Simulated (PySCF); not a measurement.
# Unknown compound

An unknown has the formula C$_{4}$H$_{7}$NO$_{2}$. Its calculated NMR data are:

1H NMR (300 MHz, computed): δ 6.15 (br, 1H), 5.20 (m, 2H), 4.65 (br, 1H), 4.60 (m, 2H), 3.10 (m, 1H).

13C{1H} NMR (computed): δ 175.0 (C), 77.2 (CH2), 46.6 (CH).

[PySCF 2.14.0 with density-fitted response routines: σ from GIAO-PBE0/pcSseg-1; structure optimised with GFN2-xTB; one computed conformer; in vacuum; non-relativistic; one averaged value for each set of equivalent atoms]

Scale: TMS for 1H (31.72 ppm) and 13C (186.93 ppm) (reference shieldings calculated alike).

Q: Which candidate is it?
A. C/C=N/COC=O
B. N#CCOCCO
C. [H]/N=C\CCC(=O)O
D. C=COCC(N)=O
E. NC(=O)C1COC1
F. CNC(=O)CC=O

A: E. 

The formula gives 2 degrees of unsaturation (1 ring in the answer). 3 carbon signals for 4 carbons: some carbons are equivalent by symmetry or fast rotation. Carbon types of the structure: 1 × C, 1 × CH, 2 × CH2, leaving 2 H on heteroatoms. δC 175.0: amide carbonyl carbon; it is a carbonyl in resonance with an O or N lone pair, the region of acids, esters and amides. δC 77.2: sp3 CH2 bonded to O; pulled downfield by the heteroatom. δC 46.6: sp3 CH α to a carbonyl; α to the electron-withdrawing carbonyl group. δH 6.15, 4.65: hydrogen on an amide-type nitrogen; exchangeable; this is the value without hydrogen bonding to other molecules. δH 5.20, 4.60: hydrogen on an sp3 CH2 bonded to O; its carbon carries O, an electronegative neighbour.

The others: C/C=N/COC=O would give 4 carbon signals, not 3; [H]/N=C\CCC(=O)O would give 4 carbon signals, not 3; N#CCOCCO would give 4 carbon signals, not 3; CNC(=O)CC=O would give 4 carbon signals, not 3; C=COCC(N)=O would give 4 carbon signals, not 3.

OH/NH shifts are gas-phase values; hydrogen bonding in solution moves them, usually downfield. Rotation about the amide-type C–N bond is slow at room temperature, so the two groups on nitrogen are listed apart. Shifts are as computed. Against solution values, carbons near 30 ppm lie about +3 ppm off and those near 130 ppm about +5 ppm. Of 1211 compounds with measured shifts, 218 miss one by over three times the rms of a fit or turn the order of signals round; such compounds aren't used in these exercises. The C=O carbon of an acid or of an amide with N–H lies up to 10 ppm further downfield in solution, through hydrogen bonding that the calculation lacks. No couplings were computed; multiplicities are counted from neighbouring protons, with m where these are inequivalent, close in shift, in a saturated or five-membered ring or joined by F or P, and br s for small geminal =CH2 splittings.

Run times: 6 timed runs behind this (PBE0/pcSseg-1 NMR shielding; inputs of 14 atoms) took 16 to 46 s of wall time each (median 32 s), on one thread of various Arm Neoverse and Intel Xeon processors. The hosts were shared, so the times are rough.
